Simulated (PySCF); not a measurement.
## Structure elucidation problem

The spectra below were simulated for a compound C6H13FNP.

1H NMR (600 MHz, computed): δ 2.92 (m, 6H), 2.62 (m, 1H), 1.14 (d, 6H).

13C{1H} NMR (computed): δ 208.5 (C), 44.7 (CH3, 2C), 39.0 (CH), 23.0 (CH3, 2C).

- geometry: GFN2-xTB
- NMR shieldings at PBE0/pcSseg-1/GIAO
- code: PySCF
- averaged over atoms made equivalent by symmetry, fast rotation or ring inversion, single conformer, no solvent model, non-relativistic Hamiltonian

Shifts are taken against calculated references (same method and geometry level): 1H and 13C vs TMS.

Question: What is the structure?

Answer: 
4 carbon signals for 6 carbons: some carbons are equivalent by symmetry or fast rotation. Carbon types of the structure: 1 × C, 1 × CH, 4 × CH3, which accounts for all hydrogens. δC 208.5: carbon double-bonded to a heavier main-group atom. δC 44.7: methyl carbon bonded to N; the inductive effect lowers its shielding. δC 39.0: sp3 CH; a saturated carbon with 3 carbon neighbours and no heteroatom attached. δC 23.0: methyl carbon; saturated and bonded to C and H only. δH 2.92: hydrogen on a methyl carbon bonded to N; its carbon carries N, an electronegative neighbour. δH 2.62: hydrogen on an sp3 CH. δH 1.14: hydrogen on a methyl carbon.

These data were computed for SMILES CC(C)/C(F)=P/N(C)C.

The data come from this structure; uniqueness wasn't tested.

Splittings by 19F and 31P in the carbon and heteronuclear signals aren't shown, as no couplings were computed. Shifts are as computed. Against solution values, carbons near 30 ppm lie about +3 ppm off and those near 130 ppm about +5 ppm. Of 1211 compounds with measured shifts, 218 miss one by over three times the rms of a fit or turn the order of signals round; such compounds aren't used in these exercises. Multiplicities follow the n + 1 count of equivalent neighbours, as no J values were calculated; m marks all less simple cases, F and P coupling included.

Time and hardware: the PBE0/pcSseg-1 NMR shielding run behind this (22 atoms in its input) took 43 s of wall time on one thread of Arm Neoverse V2, with a peak memory of 1.1 GiB. The host was shared with other jobs, which can slow a run.
